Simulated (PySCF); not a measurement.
PySCF job for trans-Ga2(mu-F)2(H)2(F)2 (F4Ga2H2; two bridging fluorides, one terminal H and one terminal F on each Ga, C2h), SMILES [F][GaH][F].[F][GaH][F] (of the two monomers; the molecule is their bridged dimer), neutral, multiplicity 1, B3LYP/def2-TZVP. Geometry optimised at PBE0-D3(BJ)/def2-SVP. The isomer is the one that the SMILES or the coordinates give; other isomers of the formula were not compared.

```python
import numpy as np
from pyscf import gto, scf, dft, lo
from pyscf.data import radii
from pyscf.prop.polarizability import rks as pol

mol = gto.M(
    atom='''
    Ga   -0.42059993    1.42449959    0.00000000
    Ga    0.42059993   -1.42449959   -0.00000000
    H    -1.88965702    1.87143981   -0.00000000
    F     1.02480931    2.39717838   -0.00000001
    F     0.00000001    0.00000001    1.22552086
    H     1.88965702   -1.87143981    0.00000000
    F    -0.00000001   -0.00000001   -1.22552086
    F    -1.02480931   -2.39717838    0.00000001
    ''',
    basis='def2-TZVP',
    charge=0,
    spin=0,
    symmetry=True,
    max_memory=1600,
    verbose=4,
)
mf = dft.RKS(mol, xc='b3lyp').density_fit(auxbasis='def2-universal-jkfit')
mf.grids.level = 3
mf.conv_tol = 1e-10
mf.max_cycle = 100
mf.kernel()
mf.analyze()

# [left out here: the lines that compute and print the populations, bond orders and multipoles]
```

Log of the run:

```
[...]
MO #186 (Bg #33), energy= 6.84770516052449 occ= 0
MO #187 (Bg #34), energy= 6.85044008909053 occ= 0
MO #188 (Ag #61), energy= 6.85089872076723 occ= 0
MO #189 (Bu #60), energy= 6.8522588536717 occ= 0
MO #190 (Bu #61), energy= 6.88152922303644 occ= 0
MO #191 (Ag #62), energy= 6.88478593236785 occ= 0
MO #192 (Au #35), energy= 6.89044329912519 occ= 0
MO #193 (Ag #63), energy= 6.89172587131299 occ= 0
MO #194 (Bu #62), energy= 6.89183702204584 occ= 0
MO #195 (Bg #35), energy= 6.89407622260467 occ= 0
MO #196 (Au #36), energy= 6.90544348434721 occ= 0
MO #197 (Au #37), energy= 6.90978857347573 occ= 0
MO #198 (Ag #64), energy= 6.9098618279423 occ= 0
MO #199 (Bu #63), energy= 6.91106516297073 occ= 0
MO #200 (Bg #36), energy= 6.91409674041361 occ= 0
MO #201 (Bg #37), energy= 6.91825792126315 occ= 0
MO #202 (Ag #65), energy= 6.91856326401847 occ= 0
MO #203 (Bu #64), energy= 6.92234435877797 occ= 0
MO #204 (Ag #66), energy= 6.93542048021034 occ= 0
MO #205 (Au #38), energy= 6.9369414854801 occ= 0
MO #206 (Bu #65), energy= 6.96303826835084 occ= 0
MO #207 (Ag #67), energy= 6.96351644558152 occ= 0
MO #208 (Bu #66), energy= 7.00345305801137 occ= 0
MO #209 (Bg #38), energy= 8.26784656002906 occ= 0
MO #210 (Au #39), energy= 8.27091358218888 occ= 0
MO #211 (Bu #67), energy= 8.30937464866133 occ= 0
MO #212 (Ag #68), energy= 8.31788452774127 occ= 0
MO #213 (Au #40), energy= 8.34102610451353 occ= 0
MO #214 (Bg #39), energy= 8.37367392933879 occ= 0
MO #215 (Au #41), energy= 8.43423916139585 occ= 0
MO #216 (Ag #69), energy= 8.45730055938321 occ= 0
MO #217 (Bu #68), energy= 8.48557499920013 occ= 0
MO #218 (Au #42), energy= 8.52549318042745 occ= 0
MO #219 (Ag #70), energy= 8.53856734268798 occ= 0
MO #220 (Bg #40), energy= 8.5408000357785 occ= 0
MO #221 (Bu #69), energy= 8.57301088241347 occ= 0
MO #222 (Ag #71), energy= 8.60169435775115 occ= 0
MO #223 (Ag #72), energy= 8.68942921778058 occ= 0
MO #224 (Au #43), energy= 8.69291304902541 occ= 0
MO #225 (Bu #70), energy= 8.76510585307434 occ= 0
MO #226 (Bg #41), energy= 8.82051840164525 occ= 0
MO #227 (Bu #71), energy= 8.83012397213326 occ= 0
MO #228 (Ag #73), energy= 8.83507583570556 occ= 0
MO #229 (Ag #74), energy= 56.7795391296004 occ= 0
MO #230 (Bu #72), energy= 56.8218005665732 occ= 0
MO #231 (Au #44), energy= 56.8409348059136 occ= 0
MO #232 (Ag #75), energy= 56.8419010499135 occ= 0
 ** Mulliken pop on meta-lowdin orthogonal AOs  **
 ** Mulliken pop  **
pop of  0 Ga 1s           1.99997
pop of  0 Ga 2s           1.99961
pop of  0 Ga 3s           1.99608
pop of  0 Ga 4s           0.86086
pop of  0 Ga 5s           0.00958
pop of  0 Ga 6s           0.00080
pop of  0 Ga 2px          1.99996
pop of  0 Ga 2py          1.99996
pop of  0 Ga 2pz          1.99996
pop of  0 Ga 3px          1.99986
pop of  0 Ga 3py          1.99980
pop of  0 Ga 3pz          1.99980
pop of  0 Ga 4px          0.54012
pop of  0 Ga 4py          0.30787
pop of  0 Ga 4pz          0.22773
pop of  0 Ga 5px          0.01725
pop of  0 Ga 5py          0.00919
pop of  0 Ga 5pz          0.00555
pop of  0 Ga 6px          0.00032
pop of  0 Ga 6py          0.00016
pop of  0 Ga 6pz          0.00012
pop of  0 Ga 3dxy         1.99820
pop of  0 Ga 3dyz         1.99941
pop of  0 Ga 3dz^2        1.99826
pop of  0 Ga 3dxz         1.99926
pop of  0 Ga 3dx2-y2      1.99853
pop of  0 Ga 4dxy         0.00253
pop of  0 Ga 4dyz         0.00330
pop of  0 Ga 4dz^2        0.00148
pop of  0 Ga 4dxz         0.00265
pop of  0 Ga 4dx2-y2      0.00398
pop of  0 Ga 5dxy         0.00124
pop of  0 Ga 5dyz         0.00081
pop of  0 Ga 5dz^2        0.00078
pop of  0 Ga 5dxz         0.00168
pop of  0 Ga 5dx2-y2      0.00145
pop of  0 Ga 6dxy         0.00064
pop of  0 Ga 6dyz         0.00030
pop of  0 Ga 6dz^2        0.00029
pop of  0 Ga 6dxz         0.00011
pop of  0 Ga 6dx2-y2      0.00047
pop of  0 Ga 4f-3         0.00113
pop of  0 Ga 4f-2         0.00113
pop of  0 Ga 4f-1         0.00072
pop of  0 Ga 4f+0         0.00074
pop of  0 Ga 4f+1         0.00035
pop of  0 Ga 4f+2         0.00052
pop of  0 Ga 4f+3         0.00175
pop of  1 Ga 1s           1.99997
pop of  1 Ga 2s           1.99961
pop of  1 Ga 3s           1.99608
pop of  1 Ga 4s           0.86086
pop of  1 Ga 5s           0.00958
pop of  1 Ga 6s           0.00080
pop of  1 Ga 2px          1.99996
pop of  1 Ga 2py          1.99996
pop of  1 Ga 2pz          1.99996
pop of  1 Ga 3px          1.99986
pop of  1 Ga 3py          1.99980
pop of  1 Ga 3pz          1.99980
pop of  1 Ga 4px          0.54012
pop of  1 Ga 4py          0.30787
pop of  1 Ga 4pz          0.22773
pop of  1 Ga 5px          0.01725
pop of  1 Ga 5py          0.00919
pop of  1 Ga 5pz          0.00555
pop of  1 Ga 6px          0.00032
pop of  1 Ga 6py          0.00016
pop of  1 Ga 6pz          0.00012
pop of  1 Ga 3dxy         1.99820
pop of  1 Ga 3dyz         1.99941
pop of  1 Ga 3dz^2        1.99826
pop of  1 Ga 3dxz         1.99926
pop of  1 Ga 3dx2-y2      1.99853
pop of  1 Ga 4dxy         0.00253
pop of  1 Ga 4dyz         0.00330
pop of  1 Ga 4dz^2        0.00148
pop of  1 Ga 4dxz         0.00265
pop of  1 Ga 4dx2-y2      0.00398
pop of  1 Ga 5dxy         0.00124
pop of  1 Ga 5dyz         0.00081
pop of  1 Ga 5dz^2        0.00078
pop of  1 Ga 5dxz         0.00168
pop of  1 Ga 5dx2-y2      0.00145
pop of  1 Ga 6dxy         0.00064
pop of  1 Ga 6dyz         0.00030
pop of  1 Ga 6dz^2        0.00029
pop of  1 Ga 6dxz         0.00011
pop of  1 Ga 6dx2-y2      0.00047
pop of  1 Ga 4f-3         0.00113
pop of  1 Ga 4f-2         0.00113
pop of  1 Ga 4f-1         0.00072
pop of  1 Ga 4f+0         0.00074
pop of  1 Ga 4f+1         0.00035
pop of  1 Ga 4f+2         0.00052
pop of  1 Ga 4f+3         0.00175
pop of  2 H 1s            1.04451
pop of  2 H 2s            0.00356
pop of  2 H 3s            0.00053
pop of  2 H 2px           0.00264
pop of  2 H 2py           0.00030
pop of  2 H 2pz           0.00007
pop of  3 F 1s            1.99996
pop of  3 F 2s            1.85438
pop of  3 F 3s            0.00143
pop of  3 F 4s            0.00035
pop of  3 F 5s            0.00002
pop of  3 F 2px           1.82608
pop of  3 F 2py           1.88608
pop of  3 F 2pz           1.91982
pop of  3 F 3px           0.00167
pop of  3 F 3py           0.00136
pop of  3 F 3pz           0.00129
pop of  3 F 4px           0.00027
pop of  3 F 4py           0.00021
pop of  3 F 4pz           0.00009
pop of  3 F 3dxy          0.00189
pop of  3 F 3dyz          0.00033
pop of  3 F 3dz^2         0.00068
pop of  3 F 3dxz          0.00074
pop of  3 F 3dx2-y2       0.00112
pop of  3 F 4dxy          0.00034
pop of  3 F 4dyz          0.00004
pop of  3 F 4dz^2         0.00013
pop of  3 F 4dxz          0.00009
pop of  3 F 4dx2-y2       0.00015
pop of  3 F 4f-3          0.00004
pop of  3 F 4f-2          0.00002
pop of  3 F 4f-1          0.00001
pop of  3 F 4f+0          0.00001
pop of  3 F 4f+1          0.00002
pop of  3 F 4f+2          0.00000
pop of  3 F 4f+3          0.00002
pop of  4 F 1s            1.99996
pop of  4 F 2s            1.83559
pop of  4 F 3s            0.00119
pop of  4 F 4s            0.00010
pop of  4 F 5s            0.00003
pop of  4 F 2px           1.93394
pop of  4 F 2py           1.78780
pop of  4 F 2pz           1.88659
pop of  4 F 3px           0.00154
pop of  4 F 3py           0.00075
pop of  4 F 3pz           0.00140
pop of  4 F 4px           0.00014
pop of  4 F 4py           0.00040
pop of  4 F 4pz           0.00033
pop of  4 F 3dxy          0.00010
pop of  4 F 3dyz          0.00113
pop of  4 F 3dz^2         0.00096
pop of  4 F 3dxz          0.00072
pop of  4 F 3dx2-y2       0.00017
pop of  4 F 4dxy          0.00003
pop of  4 F 4dyz          0.00019
pop of  4 F 4dz^2         0.00016
pop of  4 F 4dxz          0.00010
pop of  4 F 4dx2-y2       0.00004
pop of  4 F 4f-3          0.00002
pop of  4 F 4f-2          0.00001
pop of  4 F 4f-1          0.00000
pop of  4 F 4f+0          0.00000
pop of  4 F 4f+1          0.00000
pop of  4 F 4f+2          0.00002
pop of  4 F 4f+3          0.00002
pop of  5 H 1s            1.04451
pop of  5 H 2s            0.00356
pop of  5 H 3s            0.00053
pop of  5 H 2px           0.00264
pop of  5 H 2py           0.00030
pop of  5 H 2pz           0.00007
pop of  6 F 1s            1.99996
pop of  6 F 2s            1.83559
pop of  6 F 3s            0.00119
pop of  6 F 4s            0.00010
pop of  6 F 5s            0.00003
pop of  6 F 2px           1.93394
pop of  6 F 2py           1.78780
pop of  6 F 2pz           1.88659
pop of  6 F 3px           0.00154
pop of  6 F 3py           0.00075
pop of  6 F 3pz           0.00140
pop of  6 F 4px           0.00014
pop of  6 F 4py           0.00040
pop of  6 F 4pz           0.00033
pop of  6 F 3dxy          0.00010
pop of  6 F 3dyz          0.00113
pop of  6 F 3dz^2         0.00096
pop of  6 F 3dxz          0.00072
pop of  6 F 3dx2-y2       0.00017
pop of  6 F 4dxy          0.00003
pop of  6 F 4dyz          0.00019
pop of  6 F 4dz^2         0.00016
pop of  6 F 4dxz          0.00010
pop of  6 F 4dx2-y2       0.00004
pop of  6 F 4f-3          0.00002
pop of  6 F 4f-2          0.00001
pop of  6 F 4f-1          0.00000
pop of  6 F 4f+0          0.00000
pop of  6 F 4f+1          0.00000
pop of  6 F 4f+2          0.00002
pop of  6 F 4f+3          0.00002
pop of  7 F 1s            1.99996
pop of  7 F 2s            1.85438
pop of  7 F 3s            0.00143
pop of  7 F 4s            0.00035
pop of  7 F 5s            0.00002
pop of  7 F 2px           1.82608
pop of  7 F 2py           1.88608
pop of  7 F 2pz           1.91982
pop of  7 F 3px           0.00167
pop of  7 F 3py           0.00136
pop of  7 F 3pz           0.00129
pop of  7 F 4px           0.00027
pop of  7 F 4py           0.00021
pop of  7 F 4pz           0.00009
pop of  7 F 3dxy          0.00189
pop of  7 F 3dyz          0.00033
pop of  7 F 3dz^2         0.00068
pop of  7 F 3dxz          0.00074
pop of  7 F 3dx2-y2       0.00112
pop of  7 F 4dxy          0.00034
pop of  7 F 4dyz          0.00004
pop of  7 F 4dz^2         0.00013
pop of  7 F 4dxz          0.00009
pop of  7 F 4dx2-y2       0.00015
pop of  7 F 4f-3          0.00004
pop of  7 F 4f-2          0.00002
pop of  7 F 4f-1          0.00001
pop of  7 F 4f+0          0.00001
pop of  7 F 4f+1          0.00002
pop of  7 F 4f+2          0.00000
pop of  7 F 4f+3          0.00002
 [note: PySCF takes these on meta-Lowdin orbitals]
 ** Mulliken atomic charges  **
charge of    0Ga =      1.00374
charge of    1Ga =      1.00374
charge of    2H =     -0.05162
charge of    3F =     -0.49868
charge of    4F =     -0.45343
charge of    5H =     -0.05162
charge of    6F =     -0.45343
charge of    7F =     -0.49868
Dipole moment(X, Y, Z, Debye):  0.00000, -0.00000,  0.00000
Mulliken charges [ 0.7628  0.7628 -0.0389 -0.376  -0.3479 -0.0389 -0.3479 -0.376 ] spin [0. 0. 0. 0. 0. 0. 0. 0.]
lowdin charges [ 0.156   0.156  -0.0729 -0.1108  0.0278 -0.0729  0.0278 -0.1108] spin [0. 0. 0. 0. 0. 0. 0. 0.]
meta_lowdin charges [ 1.0037  1.0037 -0.0516 -0.4987 -0.4534 -0.0516 -0.4534 -0.4987] spin [0. 0. 0. 0. 0. 0. 0. 0.]
IAO charges [ 1.1308  1.1308 -0.1261 -0.5289 -0.4758 -0.1261 -0.4758 -0.5289] spin [0. 0. 0. 0. 0. 0. 0. 0.]
bond order Ga1-Ga2: Mayer 0.019, Wiberg (Lowdin) 0.171
bond order Ga1-H3: Mayer 0.956, Wiberg (Lowdin) 0.944
bond order Ga1-F4: Mayer 0.999, Wiberg (Lowdin) 1.541
bond order Ga1-F5: Mayer 0.509, Wiberg (Lowdin) 0.898
bond order Ga2-F5: Mayer 0.509, Wiberg (Lowdin) 0.898
bond order Ga2-H6: Mayer 0.956, Wiberg (Lowdin) 0.944
bond order Ga1-F7: Mayer 0.509, Wiberg (Lowdin) 0.898
bond order Ga2-F7: Mayer 0.509, Wiberg (Lowdin) 0.898
bond order Ga2-F8: Mayer 0.999, Wiberg (Lowdin) 1.541
dipole / D [ 0. -0. -0.] traceless quadrupole (Buckingham) / D A [[ -0.2674 -15.1018  -0.    ]
 [-15.1018  -4.2968   0.    ]
 [ -0.       0.       4.5643]]
ESP charges [ 0.8672  0.8672 -0.1291 -0.4118 -0.3263 -0.1291 -0.3263 -0.4118]
Isotropic polarizability 47.9920327117
Polarizability anisotropy 13.5601778194
```

The calculation finished and met its thresholds. The printed polarizability anisotropy is taken from the diagonal of the tensor alone; in these axes the xy element is -3.10 bohr^3, so the full anisotropy is larger.

Cost: roughly 2.0 core-minutes.
